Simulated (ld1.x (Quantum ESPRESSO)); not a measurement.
# Scattering properties, ultrasoft potential for Ni (Z = 28)

Ni, ultrasoft, made with ld1.x (Quantum ESPRESSO) 7.5 (PBEsol, scalar-relativistic). Core [Ar], reference 3d8 4s1.75 4p0 (charge +0.25). Waves: 4s (bound): rcut 1.70, rcutus 2.15 bohr; 4s channel at -0.2 Ry: rcut 1.70, rcutus 2.15 bohr; 4p (bound, empty): rcut 1.75, rcutus 2.30 bohr; 4p channel at 1.45 Ry: rcut 1.75, rcutus 2.30 bohr; 3d (bound): rcut 0.90, rcutus 1.25 bohr; 3d channel at 0.95 Ry: rcut 0.90, rcutus 1.25 bohr. Local part: all-electron potential smoothed inside 2.05 bohr (lloc = -1). Core correction: Bessel-smoothed model core inside 1.30 bohr. Augmentation charge: PSQ, inside the norm-conserving radii.

The phase is arctan(r·u′/u) with u = r·R(r), unwrapped; energies in Ry, scanned from -3 to 5 Ry. A pole is an energy at which the radial function vanishes at the test radius. The pseudo phase is shifted by a multiple of π to meet the all-electron one at the reference energy, and phase errors are pseudo minus all-electron; the curves can meet again beyond the range given. Levels narrower than the energy grid can be missing from the lists of poles.

| channel | radius (bohr) | reference energy (Ry) | poles, all-electron | poles, pseudo | unbroken range about the reference energy with phases within 0.05 rad | phase error 1 Ry above the reference energy (rad) |
| --- | --- | --- | --- | --- | --- | --- |
| s | 2.49 | -0.55 | 1.35 | 1.35 | below 3.7 | -0.000 |
| p | 2.49 | -0.19 | 2.44 | 2.44 | below 4.8 | -0.000 |
| d | 2.49 | -0.81 | -0.70, 4.36 | -0.70, 4.38 | the whole range | +0.000 |

Phases in the d channel:

```json
{"E (Ry)": "-3.00", "all-electron": "1.341", "pseudo": "1.341"}
{"E (Ry)": "-2.76", "all-electron": "1.331", "pseudo": "1.331"}
{"E (Ry)": "-2.52", "all-electron": "1.319", "pseudo": "1.319"}
{"E (Ry)": "-2.28", "all-electron": "1.305", "pseudo": "1.305"}
{"E (Ry)": "-2.04", "all-electron": "1.288", "pseudo": "1.288"}
{"E (Ry)": "-1.80", "all-electron": "1.265", "pseudo": "1.265"}
{"E (Ry)": "-1.56", "all-electron": "1.232", "pseudo": "1.232"}
{"E (Ry)": "-1.32", "all-electron": "1.175", "pseudo": "1.175"}
{"E (Ry)": "-1.08", "all-electron": "1.020", "pseudo": "1.020"}
{"E (Ry)": "-0.84", "all-electron": "-0.824", "pseudo": "-0.824"}
{"E (Ry)": "-0.60", "all-electron": "-1.692", "pseudo": "-1.692"}
{"E (Ry)": "-0.36", "all-electron": "-1.814", "pseudo": "-1.814"}
{"E (Ry)": "-0.12", "all-electron": "-1.882", "pseudo": "-1.882"}
{"E (Ry)": "0.12", "all-electron": "-1.943", "pseudo": "-1.943"}
{"E (Ry)": "0.36", "all-electron": "-2.011", "pseudo": "-2.011"}
{"E (Ry)": "0.60", "all-electron": "-2.098", "pseudo": "-2.098"}
{"E (Ry)": "0.84", "all-electron": "-2.220", "pseudo": "-2.220"}
{"E (Ry)": "1.08", "all-electron": "-2.408", "pseudo": "-2.408"}
{"E (Ry)": "1.32", "all-electron": "-2.711", "pseudo": "-2.711"}
{"E (Ry)": "1.56", "all-electron": "-3.165", "pseudo": "-3.164"}
{"E (Ry)": "1.80", "all-electron": "-3.652", "pseudo": "-3.652"}
{"E (Ry)": "2.04", "all-electron": "-4.006", "pseudo": "-4.005"}
{"E (Ry)": "2.28", "all-electron": "-4.225", "pseudo": "-4.224"}
{"E (Ry)": "2.52", "all-electron": "-4.363", "pseudo": "-4.362"}
{"E (Ry)": "2.76", "all-electron": "-4.455", "pseudo": "-4.454"}
{"E (Ry)": "3.00", "all-electron": "-4.522", "pseudo": "-4.521"}
{"E (Ry)": "3.24", "all-electron": "-4.572", "pseudo": "-4.571"}
{"E (Ry)": "3.48", "all-electron": "-4.612", "pseudo": "-4.611"}
{"E (Ry)": "3.72", "all-electron": "-4.645", "pseudo": "-4.643"}
{"E (Ry)": "3.96", "all-electron": "-4.673", "pseudo": "-4.671"}
{"E (Ry)": "4.20", "all-electron": "-4.697", "pseudo": "-4.695"}
{"E (Ry)": "4.44", "all-electron": "-4.720", "pseudo": "-4.717"}
{"E (Ry)": "4.68", "all-electron": "-4.741", "pseudo": "-4.738"}
{"E (Ry)": "4.92", "all-electron": "-4.761", "pseudo": "-4.758"}
```

The calculation behind this took 1.6 s of wall time on one thread (processor not recorded).
